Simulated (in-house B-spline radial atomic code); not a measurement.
Binding energies in Ra73+

NIST's tabulated ground configuration is [Ne] 3s2 3p3; each binding energy is the energy of the ion with one electron taken from that subshell, relaxed, less that of the parent. Level of theory: Dirac-Hartree-Fock, average of configuration, Fermi nucleus of rms radius 5.7211 fm; calculated with a B-spline radial code for spherical atoms. Energies include first-order Breit, QED and recoil terms.

```tsv
subshell	X-ray name	binding energy (eV)	-ε (eV)	relaxation (eV)
1s	K	110616	111276.0	34.6
2s	L1	25626	25717.7	6.6
3s	M1	10272.1	10294.9	0.7
3p	M2,3	9478.7	9494.2	0.7
```

Relaxation = -ε minus the binding energy without Breit, QED and recoil terms.

Problem. What does it cost to remove both a 2s and a 3p electron?

Solution. 35318 eV, which is 212.9 eV more than the two single binding energies together.

Problem. What does it cost to remove two 1s electrons?

Solution. 223230 eV, which is 1997 eV more than the two single binding energies together.

Time and hardware: 12 timed runs behind this took 0.18 to 0.36 s of wall time each (median 0.21 s), on one thread (processor not recorded).
